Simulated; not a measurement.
Reactions of `[F][Ge]([F])([F])[Cl]`.

Program: an electronic-structure code. Geometries: PBE0-D4/def2-TZVP. ΔE: electronic, gas phase. CBS: MP2 limit from def2 TZ/QZ plus the TZ coupled-cluster correction, frozen cores. This one scheme is used for every species, atoms too. DFT in def2-TZVPP. No spin–orbit coupling; open shells (•) take unrestricted orbitals. Spin–orbit coupling would lower the free atoms: a little for F. Elements past krypton have def2 core potentials. For Ge, I, Se outer-core shells are correlated without core-valence functions, so the limit isn't a true one: a few kJ/mol of doubt a bond, and 10 to 20 or more in all where bonds break to atoms. Scalar relativity is left out up to krypton. Each species was taken in one conformer, which may not be the lowest. Close contacts that the SMILES don't draw, and that count in the energies: Ge···O 2.15 Å in `CC(=O)[O][Ge]([F])([F])[F]`.

```json
{"reaction": "`[F][Ge]([F])([F])[Cl]` → F• + `[F][Ge]([F])[Cl]`•", "PBE-D4 (kJ/mol)": "521", "HF/CBS(def2) (kJ/mol)": "388", "CCSD(T)/CBS(def2) (kJ/mol)": "548"}
{"reaction": "`[F][Ge]([F])([F])[Cl]` + `N=C=O` → `O=C=[N][Ge]([F])([F])[F]` + HCl", "PBE-D4 (kJ/mol)": "32", "HF/CBS(def2) (kJ/mol)": "12", "CCSD(T)/CBS(def2) (kJ/mol)": "19"}
{"reaction": "`[F][Ge]([F])([F])[Cl]` → F₂ + `[F][Ge][Cl]`", "PBE-D4 (kJ/mol)": "634", "HF/CBS(def2) (kJ/mol)": "761", "CCSD(T)/CBS(def2) (kJ/mol)": "698"}
{"reaction": "`[F][Ge]([F])([F])[Cl]` + `[CH3][Ge]([NH2])([NH2])[NH2]` → `[CH3][Ge]([F])([F])[Cl]` + `[NH2][Ge]([NH2])([NH2])[F]`", "PBE-D4 (kJ/mol)": "-60", "HF/CBS(def2) (kJ/mol)": "-63", "CCSD(T)/CBS(def2) (kJ/mol)": "-60"}
{"reaction": "`[F][Ge]([F])([F])[Cl]` + H₂ → `[F][GeH]([F])[F]` + HCl", "PBE-D4 (kJ/mol)": "38", "HF/CBS(def2) (kJ/mol)": "27", "CCSD(T)/CBS(def2) (kJ/mol)": "35"}
{"reaction": "`[F][Ge]([F])([F])[Cl]` + `C#CB(C)C` → `C#[C][Ge]([F])([F])[F]` + `CB(C)Cl`", "PBE-D4 (kJ/mol)": "5", "HF/CBS(def2) (kJ/mol)": "3", "CCSD(T)/CBS(def2) (kJ/mol)": "-5"}
{"reaction": "`[F][Ge]([F])([F])[Cl]` + H₂Se → `[F][Ge]([F])([Cl])[SeH]` + H–F", "PBE-D4 (kJ/mol)": "-15", "HF/CBS(def2) (kJ/mol)": "22", "CCSD(T)/CBS(def2) (kJ/mol)": "-10"}
{"reaction": "`[F][Ge]([F])([F])[Cl]` + HI → `[F][Ge]([F])([F])[I]` + HCl", "PBE-D4 (kJ/mol)": "-16", "HF/CBS(def2) (kJ/mol)": "0", "CCSD(T)/CBS(def2) (kJ/mol)": "-13"}
{"reaction": "`[F][Ge]([F])([F])[Cl]` + HCl → `[F][Ge]([F])([Cl])[Cl]` + H–F", "PBE-D4 (kJ/mol)": "-14", "HF/CBS(def2) (kJ/mol)": "4", "CCSD(T)/CBS(def2) (kJ/mol)": "-12"}
{"reaction": "`[F][Ge]([F])([F])[Cl]` + `CC(=O)O` → `CC(=O)[O][Ge]([F])([F])[F]` + HCl", "PBE-D4 (kJ/mol)": "35", "HF/CBS(def2) (kJ/mol)": "50", "CCSD(T)/CBS(def2) (kJ/mol)": "29"}
```

Largest T1 diagnostic: 0.018, for `N=C=O`.

Wall-clock times of runs on species here (2 to 14 atoms): PBE-D4/def2-TZVPP single point (23 runs), 0.1 to 9 s each on 2 to 4 threads, plus one NVIDIA H100 GPU for 2 of the runs; PBE0-D4/def2-TZVPP single point (23 runs), 0.05 to 8 s each on 2 to 4 threads, plus one NVIDIA H100 GPU for 2 of the runs; CCSD(T)/def2-TZVPP single point (23 runs), 0.1 s to 4.1 min each on 2 to 4 threads, plus one NVIDIA H100 GPU for 4 of the runs; PBE0-D4/def2-TZVP relaxation (23 runs), 0.15 to 58 s each on 2 to 4 threads, plus one NVIDIA H100 GPU for 2 of the runs; PBE0-D4/def2-TZVP vibrational analysis (22 runs), 0.15 s to 3.7 min each on 2 to 4 threads, plus one NVIDIA H100 GPU for one of the runs. They ran on various AMD EPYC, Arm Neoverse and Intel Xeon processors (where recorded). Some hosts and some GPUs were shared with other jobs. The program was a development build.
